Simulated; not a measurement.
The gradient vanishes at this geometry of H3Si3 (charge -1).

```xyz
6

Si    -0.2099     1.4176    -0.7075
Si    -0.4318    -0.8014    -0.2764
Si     1.5313    -0.7932     0.8388
H     -1.5135     1.7455     0.0858
H     -1.6369    -1.4510     0.4002
H      2.2609    -0.1176    -0.3409
```
Charge -1, spin multiplicity 1.

Q: Is this stationary point a minimum or a saddle point for PBE/def2-TZVPD, restricted? Give the evidence from the Hessian.

A: Minimum. Modes (cm⁻¹): 87, 318, 340, 452, 459, 479, 533, 584, 695, 1831, 1925, 1972. Another start of this set ends 16.5 kcal/mol lower at this level ([Si-]1=[SiH][SiH2]1; Cs).
